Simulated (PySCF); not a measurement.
Magnetic shielding above rings: a mixed set.

Probes without a nucleus sit at each ring's centroid and 1 Å off its mean plane on both sides; NICS is minus the shielding there, NICSzz its component along the normal. Level: GIAO PBE0/pcSseg-1 (PySCF, non-relativistic, gas phase) on the GFN2-xTB geometries, one conformer each. Atom numbers follow the mapped SMILES.

Question: Order these rings by mean NICS(1)zz, lowest (most negative) first (ppm).
A. ring C3–N4–C5 in `[N:1]#[C:2][C:3]1=[N:4][C@@H:5]1[CH:6]1[CH2:7][CH2:8][CH2:9]1`
B. ring C4–C9–C10 in `[O:1]=[CH:2][O:3][C:4]1([C:5]([F:6])([F:7])[F:8])[CH2:9][CH2:10]1`
C. ring C4–C5–C6–C7–C8–N9 in `[CH3:1]/[N:2]=[CH:3]/[c:4]1[cH:5][cH:6][cH:7][cH:8][n:9]1`
D. ring N4–C5–C6–C7–N9 in `[CH:1]#[C:2][CH2:3][n:4]1[cH:5][cH:6][c:7]([CH3:8])[n:9]1`
E. ring C8–C9–O10 in `[F:1][C:2]([F:3])([F:4])[O:5]/[CH:6]=[CH:7]/[C@H:8]1[CH2:9][O:10]1`
F. ring C3–C4–P5–C8–C9 in `[CH3:1][CH2:2][C:3]1=[CH:4][P:5]([CH2:6][SiH3:7])[CH2:8][CH2:9]1`
G. ring Si3–C4–C5–C6–Si7 in `[N:1]#[C:2][Si@@H:3]1[CH2:4][CH2:5][CH2:6][Si@@H:7]1[F:8]`

Answer: D (-29.0), C (-27.2), E (-22.4), B (-20.9), A (-19.1), F (-3.0), G (-1.2).

```csv
SMILES,ring,NICS(0),NICS(1),NICS(1)zz,HOMA,rms pucker (Å),ring atoms with four or more neighbours
C#CCn1ccc(C)n1,5-membered ring with 2 N; formal bonds all aromatic,-12.8,-11.5,-29.0,0.95,0.00,0
C/N=C/c1ccccn1,6-membered ring with N; formal bonds all aromatic,-6.7,-10.9,-27.2,0.99,0.00,0
FC(F)(F)O/C=C/[C@H]1CO1,3-membered ring with O; formal bonds all single,-46.4,-5.9,-22.4,–,0.00,2
O=COC1(C(F)(F)F)CC1,3-membered carbocycle; formal bonds all single,-40.1,-8.2,-20.9,–,0.00,3
N#CC1=N[C@@H]1C1CCC1,"3-membered ring with N; formal bonds 1 double, 2 single",-30.2,-9.3,-19.1,–,0.00,1
CCC1=CP(C[SiH3])CC1,"5-membered ring with P; formal bonds 1 double, 4 single",-2.7,-3.3,-3.0,–,0.10,2
N#C[Si@@H]1CCC[Si@@H]1F,5-membered ring with 2 Si; formal bonds all single,-3.4,-3.5,-1.2,–,0.20,5
```

NICS(0) gives another order. The isotropic NICS(1) gives another order. HOMA uses Krygowski's 1993 parameters; it is left out where a ring has a four-coordinate atom, a triple bond, no multiple bond or a kind of bond without parameters. NICS(1) and NICS(1)zz are means over the two faces.

Cost: 7 timed runs behind this (PBE0/pcSseg-1 NMR shielding; inputs of 15 to 24 atoms) took 27 to 78 s of wall time each (median 59 s), on one thread of various Arm Neoverse and Intel Xeon processors (where recorded). Some hosts were shared, so the times are rough.
